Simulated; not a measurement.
`[CH3][AlH][S]CF` + `OB(F)Br` → `COB(F)Br` + `FC[S][AlH2]`  (substitution at a C–Al bond)

Isolated molecules relaxed with PBE0-D4/def2-TZVP; ΔE leaves out vibrations. CCSD(T)/CBS adds triple-zeta CCSD(T) − MP2 to the extrapolated MP2 energy (def2 sets, frozen cores). For Br outer-core shells are correlated without core-valence functions, which leaves a few kJ/mol of doubt a bond. Scalar relativity is left out up to krypton. Each species was taken in one conformer, which may not be the lowest. Close contacts that the SMILES don't draw, and that count in the energies: Al···F 2.00 Å in `FC[S][AlH2]`.

```json
{"species": "`[CH3][AlH][S]CF`", "CCSD(T)/def2-TZVPP energy (Eh)": "-819.17972"}
{"species": "`OB(F)Br`", "CCSD(T)/def2-TZVPP energy (Eh)": "-2773.12862"}
{"species": "`COB(F)Br`", "CCSD(T)/def2-TZVPP energy (Eh)": "-2812.34914"}
{"species": "`FC[S][AlH2]`", "CCSD(T)/def2-TZVPP energy (Eh)": "-779.92600"}
```

Work out ΔE.

ΔE = (-2812.34914) + (-779.92600) − (-819.17972) − (-2773.12862) = 0.03320 Eh = +0.90 eV. CCSD(T)/CBS gives +0.93 eV.

Largest T1 diagnostic among the species: 0.012.

In def2-TZVPP, CCSD(T) changes the Hartree–Fock value by +0.04 eV (the triples alone add −0.01 eV) and MP2 changes it by +0.10 eV.

Wall-clock times of runs on species here (5 to 11 atoms): PBE0-D4/def2-TZVPP single point (4 runs), 1.1 to 3 s each; CCSD(T)/def2-TZVPP single point (4 runs), 14 s to 2.3 min each. They ran on 2 to 4 threads of AMD EPYC 9R45 or Arm Neoverse V1 (where recorded). Some hosts were shared with other jobs. The program was a development build.
